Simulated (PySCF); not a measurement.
Compound: C2H9FGeSi.
Numbering: `[CH3:1][C@H:2]([F:3])[GeH2:4][SiH3:5]` (hydrogens: H6, H7, H8 on C1; H9 on C2; H10, H11 on Ge4; H12, H13, H14 on Si5)

The calculation used PBE0-D3(BJ)/def2-SVP geometry optimisation, gas phase (PySCF).

What internal coordinates does the optimisation give?

```json
{"bond": "C1–C2", "length (Å)": "1.509"}
{"bond": "C2–F3", "length (Å)": "1.390"}
{"bond": "C2–Ge4", "length (Å)": "1.987"}
{"bond": "Ge4–Si5", "length (Å)": "2.379"}
{"bond": "C1–H6, C1–H7, C1–H8", "length (Å)": "1.101"}
{"bond": "C2–H9", "length (Å)": "1.104"}
{"bond": "Ge4–H10", "length (Å)": "1.541"}
{"bond": "Ge4–H11", "length (Å)": "1.544"}
{"bond": "Si5–H12, Si5–H13, Si5–H14", "length (Å)": "1.495"}
```

Bonds in one row agree within 0.01 Å and their mean is given. A selection of angles:
```json
{"angle": "C2–C1–H6", "degrees": "110.5"}
{"angle": "C2–C1–H8", "degrees": "110.3"}
{"angle": "H6–C1–H7", "degrees": "108.2"}
{"angle": "C1–C2–F3", "degrees": "109.4"}
{"angle": "C1–C2–Ge4", "degrees": "114.4"}
{"angle": "C1–C2–H9", "degrees": "110.2"}
{"angle": "F3–C2–Ge4", "degrees": "105.9"}
{"angle": "F3–C2–H9", "degrees": "107.2"}
{"angle": "Ge4–C2–H9", "degrees": "109.4"}
{"angle": "C2–Ge4–Si5", "degrees": "106.8"}
{"angle": "C2–Ge4–H10", "degrees": "108.8"}
{"angle": "C2–Ge4–H11", "degrees": "109.8"}
{"angle": "Si5–Ge4–H10", "degrees": "110.7"}
{"angle": "Si5–Ge4–H11", "degrees": "112.1"}
{"angle": "H10–Ge4–H11", "degrees": "108.6"}
{"angle": "Ge4–Si5–H12", "degrees": "109.8"}
{"angle": "Ge4–Si5–H13", "degrees": "110.9"}
{"angle": "H12–Si5–H13", "degrees": "109.0"}
```

Torsions: C1–C2–Ge4–Si5 71° (synclinal).

Ge4 (germanium bonded to C, Si and 2 H) is tetrahedral (angles from 106.8° to 112.1°). Si5 (SiH3 silicon) is tetrahedral (angles from 108.5° to 110.9°). Of the pairs four or more bonds apart, Si5···H7 is among the closest relative to their van der Waals radii: 3.44 Å, 104 % of the sum of Bondi's values.

Point group: C1 (no symmetry element, even within 0.4 Å). Not checked by PBE0-D3(BJ)/def2-SVP frequencies. The numbers are those of one conformer.

The PBE0-D3(BJ)/def2-SVP geometry optimisation behind this (14 atoms in its input) took 2.2 min of wall time on one thread of Arm Neoverse V2, with a peak memory of 0.53 GiB. The host was shared, so the time is rough.
